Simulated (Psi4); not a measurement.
Cr (SMILES [Cr]), septet.

Psi4 was given this input:
```
memory 2 GB

molecule mol {
0 7
Cr    0.000000    0.000000    0.000000
}

set {
  basis 6-31g**
  reference uks
}

energy('b3lyp')
print_variables()
```

### Question
Estimate the number of basis functions that B3LYP/6-31G** run with Psi4 returns for this input.

### Answer
39

### Question
Give the total energy at the level B3LYP/6-31G**.

### Answer
-1044.2810 Eh

These values belong to the state on which the SCF converged, which isn't shown to be the lowest.
